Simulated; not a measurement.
Reactions of C₃H₄BrF, SMILES `FCC=CBr`.

Isolated molecules relaxed with PBE0-D4/def2-TZVP; ΔE leaves out vibrations. CCSD(T)/CBS is the MP2 limit (def2-TZVPP, def2-QZVPP) plus CCSD(T) − MP2 in def2-TZVPP, frozen cores. This one scheme is used for every species. Double bonds are as drawn, so ΔE can hold a change between cis and trans. Functionals use def2-TZVPP. def2 core potentials past Kr. For Br, I outer-core shells are correlated without core-valence functions, which leaves a few kJ/mol of doubt a bond. Scalar relativity is left out up to krypton. One conformer a species, not always the lowest.

```
                                         reaction  r2SCAN-D4 (kJ/mol)
    `FC/C=C/Br` + HI → `Br/C=C/I` + fluoromethane                  24
        `FC/C=C/Br` + `BNC` → `BN(C)CF` + `C=CBr`                   6
`FC/C=C/Br` + `C[SiH2]N` → `C[SiH2]NCF` + `C=CBr`                   3
  `FC/C=C/Br` + HBr → `Br/C=C\Br` + fluoromethane                  32
                 `FC/C=C/Br` + H₂ → `C=CCF` + HBr                 -69
```

(1) Give the CCSD(T)/CBS values in the same order. (Best estimate.)

Largest T1 diagnostic: 0.012, for `BNC`.

Results:

(1) Computed: 18, 4, 6, 32, -73 kJ/mol.

Wall times of runs on species here (2 to 13 atoms): PBE0-D4/def2-TZVPP single point (13 runs), 0.05 to 4.7 s each; PBE0-D4/def2-TZVP vibrational analysis (11 runs), 0.15 s to 1.9 min each. They ran on 2 to 4 threads of various AMD EPYC, Arm Neoverse and Intel Xeon processors (where recorded). Some hosts were shared, and the program was a development build.
